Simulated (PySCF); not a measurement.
**NQR parameters of Au(pzH)I, C3H4AuIN2**

Geometry:
```
atom   x (Å)   y (Å)   z (Å)
 Au1  -0.045   0.014  -2.601
  N2  -0.054   0.049  -0.523
  C3  -0.780   0.770   0.330
  C4  -0.434   0.445   1.652
  C5   0.550  -0.520   1.535
  N6   0.742  -0.721   0.219
  H7  -1.511   1.483  -0.045
  H8  -0.847   0.858   2.568
  H9   1.120  -1.068   2.282
 H10   1.383  -1.359  -0.238
 I11  -0.026  -0.037  -5.147
```

Calculated values (PySCF 2.14 with density-fitted X2C routines): field gradients with picture change, PBE0/pcSseg-1 (x2c-TZVPall-2c with s functions decontracted on Au, x2c-TZVPall-2c with s functions decontracted on I), 2c X2C, spin–orbit coupling included (SNSO), isolated molecule, finite nuclei, PBE0-D3(BJ)/def2-SVP geometry.

Quadrupole moments (barn): 197Au 0.547, 127I -0.696, 14N 0.02044. Density functionals give field gradients at transition metals only roughly, most of all for d10 centres.

Question: Give Vzz, the asymmetry η and eQq/h.

Answer: 
```csv
nucleus,atoms,Vzz (au),η,eQq/h (MHz)
197Au,Au1,-4.792,0.16,-615.9
127I,I11,7.300,0.02,-1193.9
14N,N2,0.736,0.39,3.53
14N,N6,-0.742,0.66,-3.57
```

Question: Where would the pure NQR of 197Au at Au1 lie?

Answer: I = 3/2: ν = ½|eQq/h|(1 + η²/3)^½ = 309 MHz, an estimate for the free molecule; solids mostly lie some per cent lower.

Question: What do the heavy atoms' gradients become without picture change?

Answer: 
| atoms | with picture change | without |
| --- | --- | --- |
| Au1 | -4.792 | -7.448 |
| I11 | 7.300 | 7.932 |

Vzz in au. Without picture change the untransformed operator acts on decoupled orbitals, whose amplitude near the nucleus is too large.

Timing: the PySCF run behind this (11 atoms in its input) took 19 min of wall time on one thread of Arm Neoverse V1, with a peak memory of 2.4 GiB. The host was shared with other jobs, which can slow a run.
